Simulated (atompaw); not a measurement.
# PBE PAW (atompaw) dataset for iron, scalar-relativistic all-electron reference.

atompaw 4.2.0.5 input, output lines left out:

```
Fe 26
GGA-PBE scalarrelativistic loggrid 1500 logderivrange -3 5 201
4 4 3 0 0 0
4 0 1.5
4 1 0.5
3 2 6
0 0 0
c
c
c
v
c
c
v
v
3
2.45 2.40 1.90 1.90
y
3.7
n
y
0.9
n
y
0.9
n
y
-0.05
n
bloechl gaussian
4 1 vpsmatchnc
```

All-electron outer shells of the reference configuration (PBE, scalar-relativistic, ld1.x):

```json
{"shell": "3s", "level (eV)": "-94.93", "outermost node (bohr)": "0.33", "outermost maximum (bohr)": "0.70"}
{"shell": "3p", "level (eV)": "-60.96", "outermost node (bohr)": "0.30", "outermost maximum (bohr)": "0.72"}
{"shell": "3d", "level (eV)": "-8.39", "outermost node (bohr)": "–", "outermost maximum (bohr)": "0.71"}
{"shell": "4s", "level (eV)": "-5.86", "outermost node (bohr)": "1.00", "outermost maximum (bohr)": "2.38"}
{"shell": "4p", "level (eV)": "-1.75", "outermost node (bohr)": "1.10", "outermost maximum (bohr)": "3.25"}
```

(1) Estimate the cutoffs (Ry, on a coarse ladder) from which the occupation-weighted sum of valence levels, in a spherical-Bessel basis at the reference potential, stays within 10 and 1 mRy of its value at 400 Ry.

(2) What does a ghost test show?

(3) Is the overlap operator S = 1 + Σ q|β⟩⟨β| positive definite (Bessel basis up to 400 Ry)?

(4) Which valence shell sets the plane-wave cutoff?

## Answers

(1) 50 Ry and 70 Ry.

(2) Ghost state, extra bound levels that the all-electron valence spectrum of the same l lacks: p at -8.8 eV. A true bound ghost makes a file unfit for plane-wave use.

(3) Barely: its lowest eigenvalue is 0.007 (p channel).

(4) 3d: its level needs 55 Ry to come within 1 mRy, against 21 Ry for 4s.

Cost: the atompaw run behind this took 11 s on one thread (processor not recorded).
